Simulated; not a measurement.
All-electron atom: Hs4+ in [Xe] 4f14 5d10 5f14 6s1 6p6 6d4 7d1 (not the ground configuration). Method: scalar-relativistic Kohn-Sham, exchange-only LDA, spin-polarised, spherical densities, finite nucleus; open shells are filled with parallel spins first (spin-orbit coupling, left out, can overturn this in heavy ions); Fermi nuclear charge, rms radius 5.97 fm (estimated from 0.836 A^(1/3) + 0.57 fm); computed with a radial shooting solver on a logarithmic mesh with Libxc functionals.

Local quantities along the radius. ELF = 1/(1 + alpha^2) is the electron localisation function; alpha = (tau - tau_W)/tau_unif compares the Pauli kinetic energy density with that of the uniform gas (summed over spins). tau is taken from the large components.

r (bohr)	ELF	alpha
0.001226	1.000	0.02183
0.001688	0.999	0.02962
0.002324	0.998	0.04303
0.003201	0.995	0.06831
0.004443	0.985	0.1232
0.006119	0.941	0.2495
0.008427	0.762	0.5586
0.0116	0.434	1.142
0.01598	0.346	1.374
0.02219	0.579	0.8533
0.03055	0.751	0.5761
0.04207	0.619	0.7848
0.05794	0.350	1.363
0.08043	0.577	0.8560
0.1108	0.666	0.7082
0.1525	0.340	1.395
0.2101	0.610	0.7999
0.2893	0.637	0.7552
0.4016	0.291	1.561
0.553	0.648	0.7368
0.7616	0.513	0.9748
1.049	0.443	1.122
1.456	0.549	0.9057
2.005	0.329	1.428
2.761	0.039	4.969
3.803	0.080	3.395
5.237	0.048	4.459
7.269	0.002	22.49

On this mesh the ELF has minima near r = 0.014, 0.058, 0.15, 0.40, 0.89 bohr, which separate the shells, and maxima near 0.031 (0.75), 0.094 (0.69), 0.25 (0.71), 0.55 (0.65), 1.5 (0.55).

The run behind this took 0.48 s of wall time on one thread (processor not recorded).
